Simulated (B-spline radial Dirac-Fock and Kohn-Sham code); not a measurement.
**Sg⁶¹⁺: scattering cross sections and density moments**

System: seaborgium as Sg⁶¹⁺, configuration [Kr] 4d9 (predicted ground configuration).

Method: configuration-average Dirac-Fock orbitals. Computed with an atomic code on a B-spline grid.

```
Sum of ⟨r⟩                          : 6.815 bohr
Sum of ⟨r²⟩                         : 1.571 bohr²
Sum of ⟨1/r⟩                        : 910.14 per bohr
Langevin diamagnetic susceptibility : -1.24 × 10⁻⁶ cm³/mol
Lamb shielding (α²/3)Σ⟨1/r⟩         : 16160 ppm
```

Coherent scattering is the Thomson cross section weighted by f₀², without anomalous dispersion; incoherent scattering is Klein-Nishina weighted by S. The Lamb formula is the non-relativistic shielding expression. Electron correlation is left out. A dash stands where the photon energy is too low for the impulse approximation behind that column.

| hν (keV) | coherent (b) | incoherent (b) | incoherent per electron (b) |
| --- | --- | --- | --- |
| 1 | 1345 | – | – |
| 2 | 1338 | – | – |
| 5 | 1293 | – | – |
| 8.0478 | 1214 | – | – |
| 10 | 1152 | – | – |
| 17.4793 | 884.8 | – | – |
| 500 | 7.194 | 12.06 | 0.268 |
| 1000 | 1.975 | 9.198 | 0.204 |
